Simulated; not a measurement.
Reactions of `FC([SiH3])Br`.

Gas-phase electronic energies from the program, PBE0-D4/def2-TZVP geometries. CCSD(T)/CBS adds triple-zeta CCSD(T) − MP2 to the extrapolated MP2 energy (def2 sets, frozen cores). This one scheme is used for every species, atoms too. Functionals use def2-TZVPP. Open shells (•) are unrestricted, without spin–orbit coupling. Spin–orbit coupling would lower the free atoms: a little for C, F, Si; clearly for Br. def2 core potentials past Kr. For Br, Cd, I outer-core shells are correlated without core-valence functions, so the limit isn't a true one: a few kJ/mol of doubt a bond, and 10 to 20 or more in all where bonds break to atoms. Scalar relativity is left out up to krypton. One conformer a species, not always the lowest.

```csv
reaction,CCSD(T)/CBS(def2) (eV)
`FC([SiH3])Br` → Br• + C• + F• + 4 H• + Si•,25.92
`FC([SiH3])Br` + `OCF` → `FCOC(F)[SiH3]` + HBr,0.00
`FC([SiH3])Br` + `[OH][Cd][Cl]` → `[SiH3][O][Cd][Cl]` + `FCBr`,-1.26
`FC([SiH3])Br` + `OP[SiH3]` → `OP([SiH3])[SiH3]` + `FCBr`,-0.37
`FC([SiH3])Br` + HBr → `[SiH3]C(Br)Br` + H–F,?
`FC([SiH3])Br` + H₂O → `OC([SiH3])Br` + H–F,-0.17
`FC([SiH3])Br` + `NBF` → `FBN[SiH3]` + `FCBr`,-0.61
`FC([SiH3])Br` + `N=C(O)F` → `O/C(F)=N/[SiH3]` + `FCBr`,-0.68
`FC([SiH3])Br` → `FCBr` + `[SiH2]`,?
`FC([SiH3])Br` + HI → `FC(Br)I` + SiH₄,?
```

Task: Fill in the missing values. (Estimate.)

Result: The calculation gave: `FC([SiH3])Br` + HBr → `[SiH3]C(Br)Br` + H–F: -0.44 eV; `FC([SiH3])Br` → `FCBr` + `[SiH2]`: +2.27 eV; `FC([SiH3])Br` + HI → `FC(Br)I` + SiH₄: +0.43 eV.

Largest T1 diagnostic: 0.015, for `[OH][Cd][Cl]`.

Wall times of runs on species here (2 to 12 atoms): PBE0-D4/def2-TZVPP single point (21 runs), 0.15 to 4.5 s each; PBE0-D4/def2-TZVP relaxation (21 runs), 0.76 s to 2.5 min each; CCSD(T)/def2-TZVPP single point (21 runs), 0.25 s to 8.3 min each; PBE0-D4/def2-TZVP vibrational analysis (17 runs), 0.8 s to 2.1 min each. They ran on 2 to 4 threads of various AMD EPYC, Arm Neoverse and Intel Xeon processors (where recorded). Some hosts were shared with other jobs. The program was a development build.
